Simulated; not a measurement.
Question: Ts, configuration [Rn] 5f14 6d10 7s2 7p5 (a chosen configuration; the ground configuration is not known). All-electron calculation, scalar-relativistic Kohn-Sham, PBEsol, spin-polarised, spherical densities, finite nucleus; open shells are filled with parallel spins first (spin-orbit coupling, left out, can overturn this in heavy ions); Fermi nuclear charge, rms radius 6.13 fm (estimated from 0.836 A^(1/3) + 0.57 fm); hard spherical wall at 6 bohr. Program: a radial shooting solver on a logarithmic mesh with Libxc functionals. Some entries of the table are withheld. Estimate them.

| orbital | occ. | eigenvalue (Ry) | <r> (bohr) |
|---|---|---|---|
| 1s up | 1 | -15964.38 | 0.008969 |
| 1s down | 1 | -15964.38 | 0.008969 |
| 2s up | 1 | -3326.403 | 0.03775 |
| 2s down | 1 | -3326.402 | 0.03775 |
| 2p up | 3 | -2411.986 | 0.03921 |
| 2p down | 3 | -2411.986 | 0.03921 |
| 3s up | 1 | -902.0108 | 0.09925 |
| 3s down | 1 | -902.0103 | 0.09925 |
| 3p up | 3 | -659.6621 | 0.1105 |
| 3p down | 3 | -659.6616 | 0.1105 |
| 3d up | 5 | -526.2724 | 0.1026 |
| 3d down | 5 | -526.2720 | 0.1026 |
| 4s up | 1 | -264.2637 | 0.2116 |
| 4s down | 1 | -264.2630 | 0.2116 |
| 4p up | 3 | -186.0224 | 0.2416 |
| 4p down | 3 | -186.0218 | 0.2416 |
| 4d up | 5 | -135.4049 | 0.2500 |
| 4d down | 5 | -135.4042 | 0.2500 |
| 4f up | 7 | -90.21063 | 0.2361 |
| 4f down | 7 | -90.20998 | 0.2361 |
| 5s up | 1 | -72.29222 | 0.4141 |
| 5s down | 1 | -72.29102 | 0.4141 |
| 5p up | 3 | -45.90895 | 0.4853 |
| 5p down | 3 | -45.90781 | 0.4853 |
| 5d up | 5 | -27.12923 | 0.5440 |
| 5d down | 5 | -27.12783 | 0.5440 |
| 6s up | 1 | -15.05796 | 0.8214 |
| 6s down | 1 | -15.05497 | 0.8214 |
| 5f up | 7 | -10.20042 | 0.6252 |
| 5f down | 7 | -10.19857 | 0.6252 |
| 6p up | 3 | -7.48325 | 1.024 |
| 6p down | 3 | -7.48046 | 1.024 |
| 6d up | 5 | -2.20184 | 1.353 |
| 6d down | 5 | -2.19320 | 1.349 |
| 7s up | 1 | -1.73641 | 1.879 |
| 7s down | 1 | -1.70979 | 1.872 |
| 7p up | 3 | (1) | 2.707 |
| 7p down | 2 | (2) | 2.709 |
| 7d up | 0 | 0.42230 | 3.557 |
| 7d down | 0 | 0.45703 | 3.573 |
| 6f up | 0 | 0.71233 | 3.273 |
| 6f down | 0 | 0.74798 | 3.285 |

Answer: 
(1) 7p up eigenvalue (Ry): -0.39157
(2) 7p down eigenvalue (Ry): -0.35051

Time and hardware: the run behind this took 0.37 s (wall time) on one thread (processor not recorded).
